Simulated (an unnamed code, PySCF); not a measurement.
C$_{2}$H$_{5}$Ga, singlet, geometry from GFN2-xTB (such geometries of metal compounds can be far from the true shape), with bond 7-5 at 1.8 times its length. Base run: PySCF with CASSCF(6,4)/STO-3G.

Input for PySCF:
```python
from pyscf import gto, scf, mcscf
import numpy

mol = gto.M(
    atom='''
Ga   -0.071319    0.090295    0.733806
H    -0.886100    1.443076    0.804955
H     0.306161   -0.590981    2.112374
C     0.393416   -0.612460   -1.088303
C    -0.018223    0.112412   -2.124432
H     0.950097   -1.531709   -1.266553
H     0.310708   -0.362924   -3.985010
H    -0.574949    1.032432   -1.964254
''',
    basis='sto-3g',
    charge=0,
    spin=0,
    verbose=4,
)

mf = scf.RHF(mol)
mf.kernel()
mc = mcscf.CASSCF(mf, 4, 6)
mc.fix_spin_(ss=0.0)
mc.kernel()
occ = numpy.linalg.eigvalsh(mc.fcisolver.make_rdm1(mc.ci, mc.ncas, mc.nelecas))[::-1]
ss = mc.fcisolver.spin_square(mc.ci, mc.ncas, mc.nelecas)[0]
print('natural occupations', occ.round(4), ' <S^2>', round(ss, 4))
```

Programs used: unnamed code, PySCF; a row that names a program was run with it.

Variants of this job, named by their change:

```tsv
change	ΔE vs base (kcal/mol)	natural occupations	<S^2> of the state	outcome
base	0.000	2.00 2.00 1.89 0.11	0.00	converged
state_average = 2 states	-38.52	-	-	converged
active space = 4 electrons, 4 orbitals	___	1.88 1.73 0.27 0.12	0.00	converged
correction = SC-NEVPT2	-107.0	2.00 2.00 1.89 0.11	0.00	converged
start = MP2 natural orbitals	-25.75	2.00 2.00 1.74 0.26	0.00	converged
code = unnamed; correction = SC-NEVPT2, all electrons	-122.4	-	-	converged
orbitals = fixed (CASCI); correction = SC-NEVPT2	-106.2	2.00 2.00 2.00 0.00	0.00	converged
solver = newton	-	-	-	not converged
active space = 4 electrons, 5 orbitals	-54.48	1.88 1.73 0.27 0.12 0.00	0.00	converged
active space = 10 electrons, 9 orbitals	-	-	-	not converged
fix_spin_ = off	-	-	-	not converged
```

Problem. Fill in the missing entry.

Solution. 
- active space = 4 electrons, 4 orbitals, ΔE vs base (kcal/mol): -53.65

Active orbitals are taken around the Fermi level unless the row says otherwise; CASSCF can end in different local minima, and two programs can end on different orbitals. Here the base run, from which every ΔE is measured, ended in a higher local minimum: the same active space started from MP2 natural orbitals ends 25.75 kcal/mol lower. State-averaged rows give the lowest state.
